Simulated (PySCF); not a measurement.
Gas-phase reaction: BrF + CF4 = CF3Br + 2 F

Computed with PySCF (xtb for GFN2) and rigid-rotor harmonic-oscillator thermochemistry at 1 bar. † marks an energy on the PBE0/def2-TZVP geometry and frequencies; other levels use their own. MP2 freezes the core. 6-31G* has spherical d functions here. Open shells (unrestricted): F (multiplicity 2); the rest are closed-shell singlets. GFN2 has no spin-polarisation term. Spin-orbit splitting is ignored; it lowers the true energy and changes the entropy of F. Br: all electrons, no relativistic terms. MP2 isn't extrapolated to the basis-set limit.

```json
[
 {"level": "BLYP/def2-TZVP†", "ΔH°(298 K), kJ": "520"},
 {"level": "GFN2-xTB", "ΔH°(298 K), kJ": "…"},
 {"level": "HF/6-31G*", "ΔH°(298 K), kJ": "246"},
 {"level": "HF/def2-TZVP†", "ΔH°(298 K), kJ": "…"},
 {"level": "M06-2X/def2-TZVP†", "ΔH°(298 K), kJ": "495"},
 {"level": "MP2/def2-SVP†", "ΔH°(298 K), kJ": "486"},
 {"level": "MP2/def2-TZVPP†", "ΔH°(298 K), kJ": "513"},
 {"level": "PBE0/def2-QZVP†", "ΔH°(298 K), kJ": "489"},
 {"level": "PBE0/def2-SVP†", "ΔH°(298 K), kJ": "…"},
 {"level": "PBE0/def2-TZVP", "ΔH°(298 K), kJ": "484"},
 {"level": "LDA/def2-TZVP†", "ΔH°(298 K), kJ": "…"}
]
```

Question: Some entries are withheld; supply them.

Answer: 
- GFN2-xTB, ΔH°(298 K), kJ: 508
- HF/def2-TZVP†, ΔH°(298 K), kJ: 249
- PBE0/def2-SVP†, ΔH°(298 K), kJ: 491
- LDA/def2-TZVP†, ΔH°(298 K), kJ: 660
